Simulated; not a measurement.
Kinetic energies: the exact non-interacting value of the Kohn-Sham orbitals and orbital-free approximations, as 100 (|E| - |E exact|)/|E exact|, negative where the magnitude is too small. Species: Mg [Ne] 3s2; Ba2+ [Xe]; C4+ [He]; Th4+ [Rn]; Xe3+ [Kr] 4d10 5s2 5p3. Calculated with a radial shooting solver on a logarithmic mesh with Libxc functionals: non-relativistic Kohn-Sham, r2SCAN, spin-polarised, spherical densities, point nucleus; meta-GGA in the generalised Kohn-Sham scheme. Every spin shell is full or empty, so the densities are truly spherical. Functionals are evaluated on that one density, not self-consistently.

functional,Mg,Ba2+,C4+,Th4+,Xe3+
exact (hartree),199.691,7883.13,32.3682,24356.9,7229.98
Thomas-Fermi,-7.88,-5.14,-8.89,-4.43,-5.18
von Weizsacker,-33.70,-59.93,0.00,-65.96,-59.43
TF + vW,+58.42,+34.93,+91.11,+29.62,+35.38
TF + vW/9,-0.51,-0.69,+2.22,-0.64,-0.67
TF + vW/5,+5.38,+2.87,+11.11,+2.38,+2.93
LC94,+0.12,+0.05,+1.76,+0.05,+0.06
APBEK,+0.26,+0.09,+1.62,+0.07,+0.11
revAPBEK,+0.68,+0.26,+2.51,+0.20,+0.28
Perdew 92,-0.50,-0.68,+2.24,-0.64,-0.67
Thakkar,+0.01,-0.63,+1.98,-0.79,-0.60
Pearson,-1.96,-0.91,-2.78,-0.78,-0.90
LKT,+34.19,+18.37,+61.86,+15.25,+18.66
PG1,+27.95,+14.40,+54.45,+11.88,+14.64
DePristo-Kress,-0.08,-0.13,+2.32,-0.18,-0.11
Ernzerhof,+0.25,-0.43,+6.00,-0.45,-0.41

Time and hardware: 5 timed runs behind this took 0.11 to 0.39 s of wall time each (median 0.29 s), on one thread (processor not recorded).
